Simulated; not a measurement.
Input file:

```yaml
crystal:
  periodic: [false, false, false]
  atoms:
    - { symbol: Ge, position_ang: [0.044086, 0.584172, -0.265934] }
    - { symbol: F, position_ang: [0.562752, -0.596744, 2.314102] }
    - { symbol: H, position_ang: [1.177479, -0.421689, -0.471722] }
    - { symbol: Cl, position_ang: [-0.386636, 1.438488, -2.249408] }
    - { symbol: H, position_ang: [-1.29151, 0.065023, 0.267217] }
    - { symbol: "N", position_ang: [0.662616, 1.945551, 0.889307] }
    - { symbol: H, position_ang: [1.542405, 2.35234, 0.568677] }
    - { symbol: H, position_ang: [-0.009807, 2.707601, 0.988488] }
    - { symbol: H, position_ang: [0.753415, 0.306359, 2.423273] }
basis:
  gaussian: { orbitals: def2-SVP }
hamiltonian:
  xc: b3lyp
relax:
  f_tol: 0.03
  max_steps: 50
output:
  orbitals: {}
```

Command:

```bash
$ dft run input.yaml --threads 2 --pin off --max-ram 3072MiB --backend cpu --events-out ev --progress --plain --runs-dir out
```

Hardware: 2 threads of Intel(R) Xeon(R) Platinum 8488C (Sapphire Rapids) (shared host).

**Question.** Roughly how long does this run take, and how much memory?

**Answer.** 16 s, with a peak of 0.26 GiB, for 8 ionic steps.
